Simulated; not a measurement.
A set of 12 reactions (group exchange), with CCSD(T)/CBS values in kJ/mol:

```tsv
reaction	ΔE
`CCCC(CC)CC` + `N=CCCl` → `CC(=N)CCl` + `CCC(CC)CC`	-21.1
`C/[C]([AlH2])=C\F` + `S[SiH]1CC1` → `[AlH2][C@H]1C[Si@@H]1S` + `C/C=C\F`	-13.4
`[OH][AlH][O]CF` + `FC1CO1` → `FC[C@@H]1O[C@H]1F` + `[OH][AlH][OH]`	-21.4
`N[CH2][GeH2][SiH3]` + `BOCO` → `OCOB[SiH3]` + `N[CH2][GeH3]`	43.2
`C[N](C)[In]([NH2])[NH2]` + CH₄ → `[CH3][In]([NH2])[NH2]` + `CNC`	23.3
`FC#C[SiH3]` + `CC[S][SnH3]` → `[SiH3][S][SnH3]` + `CCC#CF`	-48.7
`CBNBN` + `CC(=N)Cl` → `N=C(Cl)BN` + `CBNC`	110.9
`CB(S)Br` + `NCNCN` → `NB(S)Br` + `CCNCN`	-118.1
`C=C[CH2][GeH]([F])[F]` + `CCCCC` → `C=CCCCCC` + `[CH3][GeH]([F])[F]`	-5.6
`[F][Ga]([F])[SeH]` + `[SiH3][TeH]` → `[SeH][SiH2][TeH]` + `[F][GaH][F]`	30.4
`C/N=C(\C)S` + `[F][SnH3]` → `[CH3][SnH2][F]` + `CC(=N)S`	-69.7
`C=C[Si](C)(F)Cl` + `N=C[SeH]` → `C[Si](F)(Cl)[SeH]` + `C=CC=N`	-71.8
```

Isolated molecules relaxed with PBE0-D4/def2-TZVP; ΔE leaves out vibrations. CCSD(T)/CBS adds triple-zeta CCSD(T) − MP2 to the extrapolated MP2 energy (def2 sets, frozen cores). This one scheme is used for every species. Double bonds are as drawn, so ΔE can hold a change between cis and trans. Functionals use def2-TZVPP. B3LYP here is the variant with VWN-RPA as its local correlation; programs differ in this. Elements past krypton have def2 core potentials. For Br, Ga, Ge, In, Se, Sn, Te outer-core shells are correlated without core-valence functions, which leaves a few kJ/mol of doubt a bond. Scalar relativity is left out up to krypton. Each species was taken in one conformer, which may not be the lowest.

Q: Give the mean, mean absolute and largest difference (level minus CCSD(T)/CBS, kJ/mol) for: PBE-D4, r2SCAN-D4, PBE0-D4, B3LYP-D4, ωB97X-V, B2PLYP, r2SCAN, B3LYP, MP2/def2-TZVPP, SCS-MP2/def2-TZVPP, CCSD(T)/def2-TZVPP, HF/def2-QZVPP, SCS-MP2/def2-QZVPP, MP2/CBS(def2). (Best estimate.)

A: the program gave:
| level | mean | mean absolute | largest |
| --- | --- | --- | --- |
| PBE-D4 | 1.0 | 4.5 | 9.7 |
| r2SCAN-D4 | 1.6 | 3.0 | 8.2 |
| PBE0-D4 | 0.4 | 3.3 | 9.9 |
| B3LYP-D4 | 2.2 | 3.7 | 10.1 |
| ωB97X-V | 1.6 | 3.8 | 11.7 |
| B2PLYP | 2.0 | 3.5 | 6.4 |
| r2SCAN | 1.5 | 3.4 | 8.3 |
| B3LYP | 2.2 | 5.7 | -11.7 |
| MP2/def2-TZVPP | 1.0 | 1.8 | 5.0 |
| SCS-MP2/def2-TZVPP | 1.9 | 2.4 | 5.4 |
| CCSD(T)/def2-TZVPP | 1.6 | 2.4 | 5.5 |
| HF/def2-QZVPP | 2.8 | 7.8 | 13.4 |
| SCS-MP2/def2-QZVPP | 0.9 | 1.5 | 3.0 |
| MP2/CBS(def2) | -0.6 | 2.8 | 6.2 |

The largest T1 diagnostic in the set is 0.015, for `[F][GaH][F]` (customary mark 0.02).

CCSD(T)/CBS is a level of theory with its own doubt, and the functionals carry their triple-zeta basis error, so these figures describe this set and don't rank the functionals.

Wall times of runs on species here (4 to 26 atoms): PBE-D4/def2-TZVPP single point (48 runs), 0.3 to 11 s each on 2 to 6 threads, plus one NVIDIA H100 GPU for 7 of the runs; r2SCAN-D4/def2-TZVPP single point (48 runs), 0.6 to 14 s each on 2 to 6 threads, plus one NVIDIA H100 GPU for 7 of the runs; PBE0-D4/def2-TZVP relaxation (48 runs), 0.85 to 75 s each on 2 to 6 threads, plus one NVIDIA H100 GPU for 8 of the runs; PBE0-D4/def2-TZVP vibrational analysis (34 runs), 1.7 s to 5.4 min each on 2 to 4 threads, plus one NVIDIA H100 GPU for 3 of the runs. They ran on various AMD EPYC, Arm Neoverse and Intel Xeon processors (where recorded). Some hosts and some GPUs were shared, so the times are rough. The program was a development build.
